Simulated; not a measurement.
Values are calculated unless marked as measured or tabulated.
Correlation energies from several functionals, in hartree. Species: Au [Xe] 4f14 5d10 6s1; Cn [Rn] 5f14 6d10 7s2; Rf3+ [Rn] 5f14 7s1; Gd3+ [Xe] 4f7; H 1s1. Level of theory: non-relativistic Kohn-Sham, PBE, spin-polarised, spherical densities, point nucleus (a radial shooting solver on a logarithmic mesh with Libxc functionals). Every spin shell is full or empty, so the densities are truly spherical. Functionals are evaluated on that one density, not self-consistently.

functional       Au       Cn     Rf3+     Gd3+           H
PW92        -8.2048  -12.205  -11.073  -6.1721   -0.021956
VWN5        -8.2384  -12.251  -11.116  -6.1986   -0.021915
PZ          -8.2108  -12.223  -11.088  -6.1648   -0.022096
Wigner      -4.2593  -6.0869  -5.4874  -3.2270           0
Chachiyo    -8.1138  -12.085  -10.965  -6.0901   -0.021983
PBEsol      -5.4097  -8.2425  -7.4154  -3.9622  -0.0076592
LYP         -4.2840  -6.2578  -5.6730  -3.2249           0
PW91        -5.1831  -7.9250  -7.1318  -3.7955  -0.0063223
OP (B88)    -4.1983  -6.1745  -5.5972  -3.1521           0
TPSS        -4.8301  -7.4158  -6.6610  -3.5208           0
revTPSS     -4.8715  -7.4677  -6.7051  -3.5544           0
SCAN        -4.8744  -7.4755  -6.7328  -3.5449           0
B95         -5.9813  -9.2860  -8.3685  -4.3615           0
Tao-Mo      -4.7245  -7.2921  -6.5494  -3.4251           0

Time and hardware: 5 timed runs behind this needed 0.05 to 0.34 s of wall time each (median 0.28 s), on one thread (processor not recorded).
